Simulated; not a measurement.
Isolated molecules relaxed with PBE0-D4/def2-TZVP; ΔE leaves out vibrations. CCSD(T)/CBS is the MP2 limit (def2-TZVPP, def2-QZVPP) plus CCSD(T) − MP2 in def2-TZVPP, frozen cores. This one scheme is used for every species. DFT in def2-TZVPP. B3LYP here is the variant with VWN-RPA as its local correlation; programs differ in this. One conformer a species, not always the lowest.

Reaction (hydrogenolysis of a C–F bond): `BN(C)CF` + H₂ → `BN(C)C` + H–F

Is it downhill or uphill in electronic energy at CCSD(T)/CBS, and by how much? (An estimate is asked.)

Computed: Downhill: ΔE = -0.89 eV.

What do these levels give: PBE0-D4, B2PLYP, r2SCAN, B3LYP, CCSD(T)/def2-TZVPP, MP2/def2-QZVPP? (Estimate.)

Computed: PBE0-D4 -0.83, B2PLYP -0.81, r2SCAN -0.74, B3LYP -0.78, CCSD(T)/def2-TZVPP -0.85, MP2/def2-QZVPP -0.92 eV.

Largest T1 diagnostic among the species: 0.012.

From PBE to PBE0 (25 % exact exchange), in def2-TZVPP and without D4, ΔE moves by −0.06 eV. In def2-TZVPP, CCSD(T) changes the Hartree–Fock value by −0.04 eV (the triples alone add +0.02 eV) and MP2 changes it by −0.10 eV.

Wall times of runs on species here (2 to 12 atoms): CCSD(T)/def2-QZVPP single point (2 runs), 0.15 to 0.75 s each on 2 threads; CCSD(T)/def2-TZVPP single point (4 runs), 0.1 s to 3.8 min each on 2 to 4 threads. The processor was Arm Neoverse V2 (where recorded). Some hosts were shared with other jobs. The program was a development build.
